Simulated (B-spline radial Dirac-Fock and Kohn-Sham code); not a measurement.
# The M4-N67N67 Auger spectrum of At⁶⁺

System: At⁶⁺, configuration 1s2 2s2 2p6 3s2 3p6 3d10 4s2 4p6 4d10 4f14 5s2 5p6 5d10 6s1.

The computed values come from a radial finite-basis atomic code: Dirac-Fock (average of configuration) total-energy differences with a finite nucleus, the Breit interaction including its frequency dependence, and self-energy and vacuum-polarisation corrections. The two-hole levels come from diagonalising the Coulomb interaction among the jj configurations; intensities are independent-particle Coulomb rates. Kinetic energies are from the vacuum level. Correlation and solid-state effects are left out. Open outer shells are spectators and are not coupled to the holes.

| kinetic energy (eV) | J | leading jj holes (weight) | leading LS term (weight) | intensity (%) |
| --- | --- | --- | --- | --- |
| 2360.2 | 0 | N6N6 (0.86) | ¹S0 (0.79) | 0.8 |
| 2370.6 | 2 | N6N6 (0.83) | ¹D2 (0.49) | 3.9 |
| 2373.6 | 1 | N6N7 (1.00) | ³P1 (1.00) | 0.5 |
| 2374.9 | 6 | N6N7 (0.95) | ¹I6 (0.97) | 50.7 |
| 2375.3 | 4 | N6N6 (0.98) | ³H4 (0.60) | 20.4 |
| 2376.0 | 0 | N7N7 (0.86) | ³P0 (0.79) | 0.0 |
| 2376.5 | 2 | N6N7 (0.73) | ³P2 (0.55) | 1.5 |
| 2380.5 | 3 | N6N7 (1.00) | ³F3 (1.00) | 2.6 |
| 2380.9 | 4 | N6N7 (0.98) | ³H4 (0.35) | 7.4 |
| 2382.4 | 5 | N6N7 (1.00) | ³H5 (1.00) | 11.1 |
| 2382.8 | 2 | N7N7 (0.88) | ¹D2 (0.48) | 0.2 |
| 2386.9 | 4 | N7N7 (1.00) | ³F4 (0.60) | 0.2 |
| 2388.3 | 6 | N7N7 (0.95) | ³H6 (0.97) | 0.7 |

The strongest line, by its leading LS label ¹I6, lies at 2374.9 eV. The mean weight of the leading component is 0.92 in jj and 0.74 in LS coupling, so jj labels describe these levels better.

Run: 58 s of CPU time on 1 thread of Neoverse-V1 (shared host), peak memory 0.58 GiB.
